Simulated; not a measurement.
Vertical ionisation energy (eV) of eight compounds of closed-shell metals: PBE beside CAM-B3LYP, computed with an electronic-structure code for isolated molecules in the bases named; differences from unrounded values. The eight are the first of their class met in an unordered collection, after screening for sound electronic states; none was chosen by its value. Functionals give these values as differences of separate SCF runs (ΔSCF), EOM-CCSD as a root; each molecule has one DFT geometry for both levels.

| molecule | basis | CAM-B3LYP | PBE | difference |
|---|---|---|---|---|
| Mg(F)(iPr) (C₃H₇FMg), SMILES [CH](C)(C)[Mg][F] | def2-SVPD | 8.79 | 8.56 | -0.23 |
| Ga(F)2(OH)(OH2) (F₂GaH₃O₂), SMILES O.[OH][Ga]([F])[F] (of its parts, which are bonded in the computed structure), neutral, multiplicity 1 | def2-SVPD | 12.18 | 11.38 | -0.80 |
| Al(Cl)2(Et) (C2H5AlCl2), SMILES C[CH2][Al]([Cl])[Cl] | def2-SVPD | 10.60 | 10.00 | -0.61 |
| Ga(H)(F)(OMe) (CH4FGaO), SMILES [O](C)[GaH][F] | def2-SVPD | 10.77 | 10.40 | -0.36 |
| Al(Cl)3(OH2) (AlCl3H2O), SMILES O.[Cl][Al]([Cl])[Cl] (of its parts, which are bonded in the computed structure), neutral, multiplicity 1 | def2-SVPD | 11.17 | 10.28 | -0.89 |
| Mg(SeH)(GeH3) (GeH₄MgSe), SMILES [GeH3][Mg][SeH] | def2-SVPD | 8.99 | 8.53 | -0.46 |
| Ga2(mu-H)2(H)4 (Ga2H6), SMILES [GaH3].[GaH3] (of the two monomers; the molecule is their bridged dimer), neutral, multiplicity 1 | def2-SVPD | 11.06 | 10.25 | -0.81 |
| Ga(Cl)(vinyl)(NH2) (C2H5ClGaN), SMILES C=[CH][Ga]([NH2])[Cl] | def2-SVPD | 9.87 | 9.32 | -0.55 |

PBE lies below CAM-B3LYP in 8 and above it in 0 of the eight; the mean signed difference is -0.59 and the largest -0.89 eV.
